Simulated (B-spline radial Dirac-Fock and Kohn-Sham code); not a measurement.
# What relativity does to the binding energies of Cf⁵⁶⁺

System: californium as Cf⁵⁶⁺ in the configuration 1s2 2s2 2p6 3s2 3p6 3d10 4s2 4p6 4d6.

Both columns are ΔSCF binding energies of the configuration average from a radial finite-basis atomic code: non-relativistic Hartree-Fock with a point nucleus, and Dirac-Fock with a finite nucleus and the Coulomb interaction alone, averaged over the two j levels with weights 2j+1.

| shell | Hartree-Fock (eV) | Dirac-Fock (eV) | shift (eV) | shift (%) |
| --- | --- | --- | --- | --- |
| 1s | 118225.2 | 138943.4 | +20718.20 | +17.52 |
| 2s | 23409.2 | 29229.6 | +5820.44 | +24.86 |
| 2p | 22765.9 | 24810.2 | +2044.31 | +8.98 |
| 3s | 8202.9 | 9782.9 | +1579.96 | +19.26 |
| 3p | 7894.9 | 8527.6 | +632.73 | +8.01 |
| 3d | 7332.8 | 7337.2 | +4.39 | +0.06 |
| 4s | 3918.7 | 4467.0 | +548.29 | +13.99 |
| 4p | 3768.3 | 4000.4 | +232.12 | +6.16 |
| 4d | 3513.7 | 3538.0 | +24.30 | +0.69 |

Relativity binds 1s, 2s, 2p, 3s, 3p, 3d, 4s, 4p, 4d more strongly, among those listed most of all 2s in relative terms.

Values without a named source are computed, but for edge energies of neutral atoms, which are taken from tables.
